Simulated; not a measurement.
A run for the program: U-CCSD(T)/cc-pVDZ on BFH2 (SMILES BF), a point of a bond scan (R = 1.982 Å).

Input:
```yaml
crystal:
  periodic: [false, false, false]
  atoms:
    - {symbol: B, position_ang: [-0.09665943, -0.34946881, -0.56788092]}
    - {symbol: H, position_ang: [-1.20053317, -0.38394530, -1.01906350]}
    - {symbol: H, position_ang: [0.84753501, -0.89230724, -1.05482534]}
    - {symbol: F, position_ang: [0.18771226, 0.67866718, 1.10282269]}
basis:
  gaussian:
    orbitals: cc-pVDZ
correlation: {method: ccsd_t, electrons: outside_noble_gas}
scf: {omitted_lower_state_checks: [cluster_reference]}
magnetization: {spin_polarized: true, initial_magnetization: 0}
```

Question: Give the final energy of this run.

Answer: -125.5083 hartree (reference determinant -125.1987, T1 diagnostic 0.028).
